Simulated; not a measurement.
`[F][Ge]1([F])[CH2][O]1` and `[F][Ge]1([SH])[CH2][O]1` differ in one atom or group.

PBE0-D4/def2-TZVP geometries, multiplicity 1. Each molecule was computed in one conformer, which needn't be the lowest.

Scalar relativity is left out up to krypton.

| property | `[F][Ge]1([F])[CH2][O]1` |
| --- | --- |
| LUMO energy (ωB97M-V/def2-TZVPP) / eV | 0.16 |
| HOMO energy (ωB97M-V/def2-TZVPP) / eV | -10.41 |
| LUMO energy (B3LYP/def2-TZVPP) / eV | -2.26 |
| size of the dipole moment (ωB97M-V/def2-TZVPP) / D | 2.78 |
| size of the dipole moment (B3LYP/def2-TZVPP) / D | 2.79 |
| size of the dipole moment (PBE/def2-TZVPP) / D | 2.57 |

Problem. What does the change do to each property? (An estimate is asked.)

Solution. Computed: 
```
                                          property  `[F][Ge]1([SH])[CH2][O]1`  shift
             LUMO energy (ωB97M-V/def2-TZVPP) / eV                       0.48   0.32
             HOMO energy (ωB97M-V/def2-TZVPP) / eV                      -9.59   0.82
               LUMO energy (B3LYP/def2-TZVPP) / eV                      -1.81   0.45
size of the dipole moment (ωB97M-V/def2-TZVPP) / D                       2.82   0.04
  size of the dipole moment (B3LYP/def2-TZVPP) / D                       2.81   0.02
    size of the dipole moment (PBE/def2-TZVPP) / D                       2.61   0.04
```

With PBE0 the HOMO rises by 0.73 eV and the LUMO rises by 0.40 eV, so the gap narrows by about 0.33 eV. PBE moves the HOMO by 0.64 eV and ωB97M-V by 0.82 eV. Dipoles are sizes alone; their direction can turn.

B3LYP here is the variant with VWN-RPA as its local correlation; programs differ in this.

Positive LUMOs are unbound, so they and the gaps depend on the basis.

Wall times of runs on species here (7 to 8 atoms): PBE0-D4/def2-TZVPP single point (2 runs), 2.3 to 3 s each; B97M-V/def2-TZVPP single point, 6 s; wB97M-V/def2-TZVPP single point (2 runs), 7.5 to 10 s each; PBE0-D4/def2-TZVP relaxation (2 runs), 26 to 57 s each; PBE0-D4/def2-TZVP vibrational analysis, 1.7 min. They ran on 4 threads of Arm Neoverse V1 (where recorded). Some hosts were shared, so the times are rough. The program was a development build.
